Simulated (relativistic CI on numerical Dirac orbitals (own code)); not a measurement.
## Rf XXXII: computed level list

Calculated at this level of theory: Dirac-Coulomb-Breit CI, orbitals from a KLI potential per configuration, a model potential for QED, unscaled Slater integrals (own radial code, finite nucleus).

Configuration list (outside the closed core [Kr] 4d10 4f14): 5s²5p⁶5d⁵, 5s²5p⁶5d⁴5f, 5s²5p⁵5d⁶, 5s²5p⁶5d⁴6s, 5s²5p⁶5d⁴5g, 5s²5p⁵5d⁵5f, 5s5p⁶5d⁶, 5s²5p⁶5d⁴6p, 5s²5p⁶5d³5f6s, 5s²5p⁵5d⁵5g, 5s5p⁶5d⁵5f, 5s²5p⁶5d³6s6p, 5s²5p⁶5d⁴6d, 5s²5p⁶5d⁴7s, 5s²5p⁶5d³6s², 5s²5p⁶5d²5f6s², 5s²5p⁶5d²5g6s², 5s²5p⁵5d³5f6s², 5p⁶5d⁷, 5p⁵5d⁸, 5p⁵5d⁷5f. Double excitations out of closed p, d and f shells are left out; levels of such configurations are missing from the list, as are those of other unlisted configurations, and high levels can miss mixing partners. These lack a partner that the ground configuration has and come out too high: 5s²5p⁵5d⁵5g.

The lowest level is 5s²5p⁶5d⁵ ²D5/2, with 25 % of that term; Hund's rules for 5s²5p⁶5d⁵ give ⁶S with J = 5/2, of which the calculation keeps J, while another term leads.

```csv
No.,Configuration,Term,J,E (cm⁻¹),%,Landé g,jj configuration (%)
1,5s²5p⁶5d⁵,²D,5/2,0,25,1.273,5d5/2 (97)
2,5s²5p⁶5d⁵,⁶S,5/2,160058,34,1.339,5d3/2^3 5d5/2^2 (95)
3,5s²5p⁶5d⁵,⁴G,7/2,188265,31,1.172,5d3/2^3 5d5/2^2 (99)
4,5s²5p⁶5d⁵,²H,11/2,193148,44,1.103,5d3/2^3 5d5/2^2 (98)
5,5s²5p⁶5d⁵,⁴D,3/2,193245,40,1.152,5d3/2^3 5d5/2^2 (98)
6,5s²5p⁶5d⁵,²G,9/2,204783,33,1.137,5d3/2^3 5d5/2^2 (97)
7,5s²5p⁶5d⁵,²D,5/2,214421,35,1.130,5d3/2^3 5d5/2^2 (96)
8,5s²5p⁶5d⁵,⁴P,1/2,223455,37,1.753,5d3/2^3 5d5/2^2 (94)
9,5s²5p⁶5d⁵,²F,7/2,223936,40,1.068,5d3/2^3 5d5/2^2 (98)
10,5s²5p⁶5d⁵,²D,3/2,270070,62,0.796,5d3/2^3 5d5/2^2 (93)
11,5s²5p⁶5d⁵,⁶S,5/2,347355,36,1.327,5d3/2^2 5d5/2^3 (94)
12,5s²5p⁶5d⁵,⁴D,7/2,367785,52,1.215,5d3/2^2 5d5/2^3 (99)
13,5s²5p⁶5d⁵,⁴G,11/2,370209,50,1.097,5d3/2^2 5d5/2^3 (99)
14,5s²5p⁶5d⁵,⁴G,9/2,374729,63,1.148,5d3/2^2 5d5/2^3 (97)
15,5s²5p⁶5d⁵,²I,13/2,384271,99,1.074,5d3/2^2 5d5/2^3 (99)
16,5s²5p⁶5d⁵,⁴D,1/2,384647,77,0.455,5d3/2^2 5d5/2^3 (98)
17,5s²5p⁶5d⁵,²F,5/2,392171,42,1.018,5d3/2^2 5d5/2^3 (98)
18,5s²5p⁶5d⁵,⁴P,3/2,393297,53,1.171,5d3/2^2 5d5/2^3 (98)
19,5s²5p⁶5d⁵,²H,9/2,408725,51,1.111,5d3/2^2 5d5/2^3 (99)
20,5s²5p⁶5d⁵,²G,7/2,411351,60,0.990,5d3/2^2 5d5/2^3 (99)
21,5s²5p⁶5d⁵,²D,3/2,416746,83,0.867,5d3/2^2 5d5/2^3 (93)
22,5s²5p⁶5d⁵,⁴F,5/2,417711,65,1.056,5d3/2^2 5d5/2^3 (98)
23,5s²5p⁶5d⁵,⁴P,1/2,433826,47,1.766,5d3/2^2 5d5/2^3 (90)
24,5s²5p⁶5d⁵,²G,7/2,435351,47,1.037,5d3/2^2 5d5/2^3 (97)
25,5s²5p⁶5d⁵,²G,9/2,453821,79,1.105,5d3/2^2 5d5/2^3 (98)
26,5s²5p⁶5d⁵,²P,3/2,487694,74,1.188,5d3/2^2 5d5/2^3 (98)
27,5s²5p⁶5d⁵,²D,5/2,500078,80,1.189,5d3/2^2 5d5/2^3 (95)
28,5s²5p⁶5d⁵,⁴P,5/2,563259,34,1.249,5d3/2 5d5/2^4 (96)
29,5s²5p⁶5d⁵,²F,7/2,585173,29,1.190,5d3/2 5d5/2^4 (99)
30,5s²5p⁶5d⁵,²H,11/2,590437,55,1.078,5d3/2 5d5/2^4 (99)
31,5s²5p⁶5d⁵,⁴D,3/2,592829,31,1.014,5d3/2 5d5/2^4 (98)
32,5s²5p⁶5d⁵,²G,9/2,605334,51,1.121,5d3/2 5d5/2^4 (97)
33,5s²5p⁶5d⁵,²D,5/2,617309,58,1.114,5d3/2 5d5/2^4 (95)
34,5s²5p⁶5d⁵,²G,7/2,623803,50,1.021,5d3/2 5d5/2^4 (98)
35,5s²5p⁶5d⁵,²P,1/2,639870,45,1.350,5d3/2 5d5/2^4 (94)
36,5s²5p⁶5d⁵,²D,3/2,683942,74,0.857,5d3/2 5d5/2^4 (96)
37,5s²5p⁶5d⁵,²D,5/2,800655,38,1.164,5d5/2^5 (97)
38,5s²5p⁵5d⁶,⁴G°,11/2,1299371,42,1.290,5p3/2^3 5d5/2^2 (94)
39,5s²5p⁵5d⁶,²D°,5/2,1318207,30,1.271,5p3/2^3 5d5/2^2 (95)
40,5s²5p⁵5d⁶,⁴D°,7/2,1319634,35,1.285,5p3/2^3 5d5/2^2 (88)
41,5s²5p⁵5d⁶,⁴F°,9/2,1329352,40,1.270,5p3/2^3 5d5/2^2 (94)
42,5s²5p⁵5d⁶,²P°,1/2,1352843,40,1.155,5p3/2^3 5d5/2^2 (95)
43,5s²5p⁶5d⁴5f,⁴G°,5/2,1361808,17,1.006,5d3/2^4 5f5/2 (62)
44,5s²5p⁵5d⁶,⁴D°,7/2,1383111,32,1.229,5p3/2^3 5d5/2^2 (88)
45,5s²5p⁵5d⁶,²P°,3/2,1398466,29,1.455,5p3/2^3 5d5/2^2 (83)
```

Energies count from the lowest computed level; ° marks odd parity. Filled j subshells are mostly left out of the jj labels.

The mean weight of the leading LS term, summed over parents, in these 45 levels is 48 %, and that of the leading jj configuration (from the same eigenvectors) 95 %, so jj coupling describes them better and the LS labels are nominal.

At this charge energies of transitions that change n are usually good to better than 1 %, and those within a shell (Δn = 0) to a few per cent. Terms inside the open d or f shell come out 10 to 20 % too wide with unscaled integrals.

LS names give the leading component of a level, which can be under half, so a name can repeat, a term be missing and a line seem to break the LS rules.

Run time: the run behind this took 17 s of wall time on one thread of Arm Neoverse V2. The host was shared with other jobs, which can slow a run.
